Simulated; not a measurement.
All-electron atom: Fm4+ in [Rn] 5f9.75 6d0.25 (fractional occupations, a model configuration). Method: Dirac Kohn-Sham, LDA (Slater exchange, Perdew-Wang correlation), spin-unpolarised, spherical densities, point nucleus; open shells are shared between the two j in proportion to 2j + 1; computed with a radial shooting solver on a logarithmic mesh with Libxc functionals.

Normalised radial functions P(r) = r R(r) (large component), r in bohr:

r           6s1/2    6p3/2    5f7/2
0.001743   0.1231   0.0048   0.0000
0.002794   0.1456   0.0109   0.0000
0.004443   0.1535   0.0238   0.0000
0.007124   0.1261   0.0498   0.0001
0.01133    0.0403   0.0940   0.0003
0.01816   -0.1063   0.1533   0.0018
0.02912   -0.2229   0.1837   0.0089
0.04631   -0.1175   0.0902   0.0380
0.07425    0.2274  -0.1554   0.1349
0.1181     0.2185  -0.2200   0.3472
0.1893    -0.3678   0.2016   0.5628
0.3011    -0.0682   0.2336   0.3329
0.4827     0.6145  -0.4587  -0.4980
0.7739    -0.4895  -0.0305  -1.0618
1.231     -1.0745   0.8978  -0.8151
1.973     -0.3939   0.6861  -0.3241
3.138     -0.0343   0.1477  -0.0606
5.031     -0.0004   0.0059  -0.0030
8.002     0.0000   0.0000  0.0000

6s1/2: eigenvalue -106.26 eV, 5 radial nodes at r = 0.0131, 0.0552, 0.142, 0.311, 0.661 bohr, <r> = 1.22 bohr, 90 % of the charge inside 1.73 bohr. 6p3/2: eigenvalue -64.627 eV, 4 radial nodes at r = 0.0561, 0.157, 0.354, 0.784 bohr, <r> = 1.56 bohr, 90 % of the charge inside 2.23 bohr. 5f7/2: eigenvalue -51.650 eV, 1 radial node at r = 0.373 bohr, <r> = 1.03 bohr, 90 % of the charge inside 1.62 bohr.

Time and hardware: the run behind this took 0.2 s on one thread (processor not recorded).
